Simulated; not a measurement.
`[AlH2][PH][SiH]1C[SiH2]1` at its PBE0-D4/def2-TZVP geometry, where that method's forces vanish. The species carries charge 0 and has multiplicity 1.

| atom | x (Å) | y (Å) | z (Å) |
| --- | --- | --- | --- |
| Al1 | 1.6186 | 0.9584 | 0.5047 |
| P2 | -0.1541 | 1.3637 | 2.1639 |
| Si3 | -0.5311 | -0.4527 | 1.0356 |
| C4 | -1.5384 | -0.7858 | -0.4808 |
| Si5 | 0.1940 | -0.5997 | -1.2675 |
| H6 | 2.8687 | 0.1793 | 1.0913 |
| H7 | 1.6868 | 2.1784 | -0.5080 |
| H8 | -0.8801 | 2.1181 | 1.1958 |
| H9 | 0.0080 | -1.7035 | 1.6216 |
| H10 | -2.0154 | -1.7612 | -0.5342 |
| H11 | -2.2153 | 0.0140 | -0.7758 |
| H12 | 0.1827 | 0.3910 | -2.3684 |
| H13 | 0.7756 | -1.9000 | -1.6780 |

(1) For each bond, give half the difference of the two atoms' forces along it (eV/Å; positive pushes the atoms apart) under PBE-D4, r2SCAN-D4, B3LYP-D4, ωB97M-V in def2-TZVPP. (Estimate.)

Results:

(1) Computed: 
| bond | length (Å) | PBE-D4 | r2SCAN-D4 | B3LYP-D4 | ωB97M-V |
| --- | --- | --- | --- | --- | --- |
| Al1–P2 | 2.462 | 0.11 | 0.04 | 0.14 | 0.07 |
| Al1–Si3 | 2.626 | 0.02 | -0.01 | 0.22 | 0.19 |
| Al1–H6 | 1.586 | 0.04 | -0.02 | -0.11 | -0.11 |
| Al1–H7 | 1.587 | 0.06 | -0.01 | -0.12 | -0.16 |
| P2–Si3 | 2.171 | 0.09 | 0.03 | 0.11 | 0.04 |
| P2–H8 | 1.426 | 0.21 | 0.01 | -0.06 | -0.09 |
| Si3–Si5 | 2.419 | 0.08 | 0.04 | 0.21 | 0.09 |
| Si3–H9 | 1.483 | 0.07 | -0.03 | -0.16 | -0.14 |
| C4–Si5 | 1.912 | 0.08 | 0.06 | 0.15 | 0.07 |
| C4–H10 | 1.087 | 0.08 | -0.03 | -0.07 | -0.05 |
| C4–H11 | 1.089 | 0.08 | -0.03 | -0.07 | -0.03 |
| Si5–H12 | 1.481 | 0.07 | -0.02 | -0.13 | -0.13 |
| Si5–H13 | 1.482 | 0.07 | -0.02 | -0.12 | -0.13 |

B3LYP here is the variant with VWN-RPA as its local correlation; programs differ in this.

Wall-clock times of runs on this molecule (13 atoms): PBE-D4/def2-TZVPP single point, 3.6 s; PBE0-D4/def2-TZVPP single point, 5 s; B3LYP-D4/def2-TZVPP single point, 8 s; B97M-V/def2-TZVPP single point, 13 s; PBE0-D4/def2-TZVP relaxation, 69 s; PBE0-D4/def2-TZVP vibrational analysis, 4.7 min. They ran on 4 threads of Arm Neoverse V2. The hosts were shared with other jobs. The program was a development build.
